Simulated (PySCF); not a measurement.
Species: In(H2S)Me3, C3H11InS.
Z-matrix (Å and degrees, PBE0-D3(BJ)/def2-SVP geometry), rows numbered from 1:
```
In
S   1  2.9339
H   2  1.3506  1   93.56
H   2  1.3506  1   94.70  3    92.85
C   1  2.1794  2   95.00  3  -165.18
H   5  1.1017  1  110.11  2  -172.06
H   5  1.1006  1  111.37  2    68.46
H   5  1.1007  1  111.19  2   -52.95
C   1  2.1801  2   94.50  3    73.71
H   9  1.1016  1  110.00  2   171.18
H   9  1.1008  1  110.84  2    52.32
H   9  1.1005  1  111.63  2   -69.17
C   1  2.1857  2   91.74  3   -45.74
H  13  1.1013  1  111.41  2    60.03
H  13  1.1014  1  111.35  2   -61.46
H  13  1.1020  1  110.35  2   179.34
```

The closed-shell ground state was solved at several levels (PySCF, density fitting, gas phase). Atoms past krypton carry effective core potentials; spin–orbit coupling is left out.

```json
{"level": "KT2/pcSseg-1 (def2-TZVP on In)", "basis functions": "180", "HOMO (eV)": "-5.60", "LUMO (eV)": "-1.09", "gap (eV)": "4.51", "dipole (D)": "2.36"}
{"level": "PBE0/def2-SVPD", "basis functions": "207", "HOMO (eV)": "-6.76", "LUMO (eV)": "-0.54", "gap (eV)": "6.22", "dipole (D)": "2.20"}
```

**Question.** What might PBE0/pcSseg-1 (def2-TZVP on In) (180 basis functions) give for the same quantities?

**Answer.** HOMO -6.70 eV, LUMO -0.09 eV, gap 6.61 eV, dipole 2.30 D.

**Question.** Over all these levels, which gives the widest orbital gap and which the narrowest?

**Answer.** PBE0/pcSseg-1 (def2-TZVP on In) (global hybrid, 25 % exact exchange) has the widest, 6.61 eV, and KT2/pcSseg-1 (def2-TZVP on In) (GGA) the narrowest, 4.51 eV. The two share the basis. From the narrowest to the widest the HOMO moves by -1.10 eV and the LUMO by +1.00 eV.

**Question.** How far do the dipole and the HOMO energy spread over the levels?

**Answer.** The dipole runs from 2.20 to 2.36 D (mean 2.28 D) and the HOMO from -6.76 to -5.60 eV.

Wall time of the runs with 16 atoms in the input: PBE0/pcSseg-1 In:def2-TZVP NMR shielding, 1.8 min; KT2/pcSseg-1 In:def2-TZVP NMR shielding, 2.2 min; TDDFT PBE0/def2-SVPD, 5.9 min. They ran on one thread of Intel Xeon at 2.5 GHz. The times give a sense of scale, and aren't a controlled comparison. The hosts were shared with other jobs, which can slow a run.
